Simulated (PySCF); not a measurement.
`[AsH3+][BH2-]C[SiH3]`, CH10AsBSi: coupling constants with relativity

Geometry:
| atom | x (Å) | y (Å) | z (Å) |
| --- | --- | --- | --- |
| Si1 | 2.362 | -0.387 | -0.227 |
| C2 | 0.582 | 0.096 | -0.583 |
| B3 | -0.356 | -0.432 | 0.616 |
| As4 | -2.336 | 0.100 | 0.206 |
| H5 | 3.292 | 0.081 | -1.308 |
| H6 | 2.503 | -1.874 | -0.124 |
| H7 | 2.832 | 0.215 | 1.061 |
| H8 | 0.563 | 1.194 | -0.698 |
| H9 | 0.321 | -0.340 | -1.564 |
| H10 | -0.482 | -1.646 | 0.719 |
| H11 | -0.212 | 0.113 | 1.703 |
| H12 | -2.682 | 1.564 | 0.053 |
| H13 | -3.408 | -0.292 | 1.195 |
| H14 | -2.986 | -0.412 | -1.059 |

Method: indirect couplings at PBE0/pcJ-1 (dyall-v2z on As, pcJ-1 with s functions decontracted on Si), isolated molecule, finite nuclei, PBE0-D3(BJ)/def2-SVP geometry; PySCF 2.14.0.

Non-relativistic values:
```tsv
coupling	atoms	J (Hz)
1J(75As,11B)	As4 – B3	-25.9
1J(75As,1H)	As4 – H12/H13/H14	206.2
2J(75As,13C)	As4 – C2	-3.7
2J(75As,1H)	As4 – H10/H11	7.9
3J(75As,29Si)	As4 – Si1	-79.8
3J(75As,1H)	As4 – H8/H9	17.2
4J(75As,1H)	As4 – H5/H6/H7	6.0
```

What do two-component X2C with spin–orbit coupling give?

Results:


| coupling | atoms | with spin–orbit (Hz) |
| --- | --- | --- |
| 1J(75As,11B) | As4 – B3 | -35.7 |
| 1J(75As,1H) | As4 – H12/H13/H14 | 195.3 |
| 2J(75As,13C) | As4 – C2 | -3.8 |
| 2J(75As,1H) | As4 – H10/H11 | 14.2 |
| 3J(75As,29Si) | As4 – Si1 | -92.3 |
| 3J(75As,1H) | As4 – H8/H9 | 19.4 |
| 4J(75As,1H) | As4 – H5/H6/H7 | 7.1 |

The largest listed coupling, 1J(75As,1H), ends at 0.95 times its non-relativistic value. Couplings to Si carry a basis uncertainty of about 7 % in this double-zeta set. Equivalent partners are averaged, as under fast rotation. In the static structure 4J(75As,1H) spreads over 26.3, -2.5, -2.5 Hz. Couplings to strongly quadrupolar nuclei (75As) are seldom resolved in solution.

Timing: of two timed runs behind this (inputs of 14 atoms), the shorter took 88 s of wall time and the longer 2.4 min, on one thread of Arm Neoverse V1. The hosts were shared with other jobs, which can slow a run.
